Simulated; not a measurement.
`O=C(O)[Se][GaH2]` + H₂ → `[GaH2][SeH]` + `O=CO`  (hydrogenolysis of the Se–C bond)

Isolated molecules relaxed with PBE0-D4/def2-TZVP; ΔE leaves out vibrations. CBS: MP2 limit from def2 TZ/QZ plus the TZ coupled-cluster correction, frozen cores. This one scheme is used for every species. DFT in def2-TZVPP. For Ga, Se outer-core shells are correlated without core-valence functions, which leaves a few kJ/mol of doubt a bond. Scalar relativity is left out up to krypton. Each species was taken in one conformer, which may not be the lowest. Close contacts that the SMILES don't draw, and that count in the energies: Ga···O 2.18 Å in `O=C(O)[Se][GaH2]`.

`O=C(O)[Se][GaH2]`:

Cartesian coordinates in Å:
```
O -1.331 1.146 1.819
C -0.520 0.721 1.066
O -0.886 -0.143 0.028
Se 1.352 0.983 0.950
Ga 1.037 -0.524 -0.935
H -1.840 -0.311 0.043
H 1.299 -2.033 -0.643
H 0.890 0.161 -2.329
```

H₂:

Z-matrix (Å, degrees):
```
H
H 1 0.746
```

`[GaH2][SeH]`:

Z-matrix (Å, degrees):
```
Ga
Se 1 2.322
H 1 1.560 2 118.4
H 1 1.560 2 115.1 3 -180.0
H 2 1.468 1 93.6 3 -0.0
```

`O=CO`:

Cartesian coordinates in Å:
```
O -1.218 -0.522 -0.164
C -0.288 0.226 -0.201
O 0.918 -0.021 0.316
H -0.296 1.221 -0.666
H 0.885 -0.904 0.715
```

```csv
species,r2SCANh energy (Eh)
`O=C(O)[Se][GaH2]`,-4516.74866
H₂,-1.17097
`[GaH2][SeH]`,-4328.19651
`O=CO`,-189.73936
```

(1) Work out ΔE.

(2) What do rigid-rotor, harmonic-oscillator terms from PBE0-D4/def2-TZVP frequencies (298.15 K, 1 bar) make of the CCSD(T)/CBS value? (Estimate.)

Largest T1 diagnostic among the species: 0.016.

Answers

(1) ΔE = (-4328.19651) + (-189.73936) − (-4516.74866) − (-1.17097) = -0.01624 Eh = -42.6 kJ/mol. CCSD(T)/CBS gives -44.5 kJ/mol.

(2) Computed: ΔZPE = +18.1 kJ/mol, ΔH = -31.0 kJ/mol, ΔS = 52 J/(mol·K), ΔG = -46.6 kJ/mol.

From BLYP to BHLYP (50 % exact exchange), in def2-TZVPP and without D4, ΔE moves by −11.3 kJ/mol. The D4 term adds +15.6 kJ/mol with B3LYP and +8.1 kJ/mol with PBE0; it sums over pairs of atoms, weighted by their polarisabilities, and B3LYP, whose exchange is more repulsive, gets the larger term. Leaving LDA and LC-ωPBE aside and taking each functional with its dispersion term where it has one, the values, not all of them listed here, spread over 24.2 kJ/mol, from BHLYP-D4 to revPBE-D4. LDA lies +15.7 kJ/mol from PBE without D4.

B3LYP here is the variant with VWN-RPA as its local correlation; programs differ in this.

Wall times of runs on species here (2 to 8 atoms): revPBE-D4/def2-TZVPP single point (4 runs), 0.1 to 2.4 s each; PBE-D4/def2-TZVPP single point (4 runs), 0.1 to 3 s each; PBE0-D4/def2-TZVPP single point (4 runs), 0.05 to 4.4 s each; LC-wPBE/def2-TZVPP single point (2 runs), 1.6 to 3.4 s each; CCSD(T)/def2-TZVPP single point (4 runs), 0.1 s to 4.8 min each; PBE0-D4/def2-TZVP vibrational analysis (4 runs), 0.15 s to 3 min each. They ran on 2 to 4 threads of AMD EPYC or Arm Neoverse V2 (where recorded). Some hosts were shared with other jobs. The program was a development build.
